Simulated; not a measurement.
Species: Np II. Configuration: [Rn] 5f4 6d1 7s1.

All-electron calculation, Dirac Kohn-Sham, PBE, spin-unpolarised, spherical densities, point nucleus; open shells fill j = l - 1/2 first. Program: a radial shooting solver on a logarithmic mesh with Libxc functionals.

Energy parts (eV):
| part | energy |
|---|---|
| total | -785844.68 |
| kinetic | 970464.68 |
| electron-nucleus | -2034984.87 |
| Hartree | 291961.91 |
| exchange-correlation | -13286.39 |

Orbitals (lengths in bohr, moments of r in powers of bohr; <r^-3> diverges for s and p1/2; r(90%) holds 90 % of the orbital's charge):
| orbital | occ. | eigenvalue (eV) | <r^-3> | <r^4> | r(90%) | <1/r> |
|---|---|---|---|---|---|---|
| 1s1/2 | 2 | -118944.5 | - | 1.843e-07 | 0.0249 | 125.5 |
| 2s1/2 | 2 | -22309.28 | - | 0.00002489 | 0.0880 | 31.79 |
| 2p1/2 | 2 | -21512.78 | - | 0.00001422 | 0.0762 | 31.66 |
| 2p3/2 | 4 | -17470.62 | 36750 | 0.00002735 | 0.0899 | 23.07 |
| 3s1/2 | 2 | -5656.019 | - | 0.0008853 | 0.214 | 11.54 |
| 3p1/2 | 2 | -5295.430 | - | 0.0007504 | 0.206 | 11.43 |
| 3p3/2 | 4 | -4361.332 | 9158 | 0.001208 | 0.232 | 9.158 |
| 3d3/2 | 4 | -3795.619 | 1631 | 0.0007628 | 0.207 | 9.062 |
| 3d5/2 | 6 | -3607.384 | 1247 | 0.0008737 | 0.214 | 8.610 |
| 4s1/2 | 2 | -1455.429 | - | 0.01788 | 0.450 | 4.945 |
| 4p1/2 | 2 | -1292.710 | - | 0.01818 | 0.453 | 4.829 |
| 4p3/2 | 4 | -1047.849 | 2430 | 0.02800 | 0.505 | 4.049 |
| 4d3/2 | 4 | -790.3161 | 406.9 | 0.02922 | 0.512 | 3.870 |
| 4d5/2 | 6 | -745.4673 | 302.7 | 0.03291 | 0.527 | 3.711 |
| 4f5/2 | 6 | -406.8884 | 75.19 | 0.03450 | 0.534 | 3.449 |
| 4f7/2 | 8 | -395.0919 | 70.27 | 0.03654 | 0.542 | 3.389 |
| 5s1/2 | 2 | -329.9070 | - | 0.3194 | 0.922 | 2.199 |
| 5p1/2 | 2 | -266.3357 | - | 0.3828 | 0.966 | 2.086 |
| 5p3/2 | 4 | -207.6623 | 579.9 | 0.5951 | 1.08 | 1.796 |
| 5d3/2 | 4 | -114.9138 | 80.58 | 1.003 | 1.23 | 1.574 |
| 5d5/2 | 6 | -106.1935 | 59.08 | 1.145 | 1.27 | 1.514 |
| 5f5/2 | 4 | -10.4332 | 6.487 | 13.37 | 2.26 | 0.9697 |
| 5f7/2 | 0 | -9.4751 | 5.861 | 15.86 | 2.35 | 0.9415 |
| 6s1/2 | 2 | -55.5023 | - | 7.732 | 2.05 | 0.9262 |
| 6p1/2 | 2 | -37.0908 | - | 12.67 | 2.32 | 0.8187 |
| 6p3/2 | 4 | -27.5447 | 89.86 | 22.46 | 2.68 | 0.6964 |
| 6d3/2 | 1 | -8.1376 | 5.816 | 158.8 | 4.39 | 0.4485 |
| 6d5/2 | 0 | -7.5307 | 4.026 | 195.2 | 4.62 | 0.4247 |
| 7s1/2 | 1 | -9.3661 | - | 354.5 | 5.36 | 0.3380 |
| 7p1/2 | 0 | -6.0645 | - | 827.3 | 6.64 | 0.2720 |
| 7p3/2 | 0 | -5.1061 | 9.353 | 1332 | 7.47 | 0.2389 |

The highest occupied level is 6d3/2 at -8.138 eV. The configuration is held as typed, so some empty levels lie below it. Summed over all electrons, <r^2> = 78.45 bohr^2, which gives a Langevin (diamagnetic) susceptibility term of -62.1 x 10^-6 cm^3/mol.

The calculation behind this took 0.33 s of wall time on one thread (processor not recorded).
